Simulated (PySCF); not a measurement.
Input for PySCF:
```python
from pyscf import gto, scf, mp

mol = gto.M(
    atom='''
P     0.00300800   -0.00080054    0.11434732
H    -0.02238001    1.00221204   -0.85063528
H    -0.02274002   -0.99020401   -0.86457453
''',
    basis='3-21g',
    spin=1,
    verbose=4,
)

mf = scf.UHF(mol)
mf.kernel()

pt = mp.MP2(mf, frozen=5)
pt.kernel()
print('E(MP2) = %.10f' % pt.e_tot)
```

Question: What SCF-reference <S^2> does MP2/3-21G in PySCF give?

Answer: 0.757

Question: Give the nuclear repulsion energy at the level MP2/3-21G.

Answer: 11.6697 Eh

Question: Predict the MP2 correlation energy from MP2/3-21G.

Answer: -0.0485 Eh

Question: Estimate the SCF-reference Mulliken (on the basis functions themselves) charges in atom order that MP2/3-21G returns for this input.

Answer: P1 0.17, H2 -0.08, H3 -0.08

Question: Estimate the SCF-reference dipole moment that MP2/3-21G returns for this input.

Answer: 1.16 D

Question: Estimate the total energy that MP2/3-21G returns for this input.

Answer: -340.1665 Eh

These values belong to the state on which the SCF converged, which isn't shown to be the lowest.
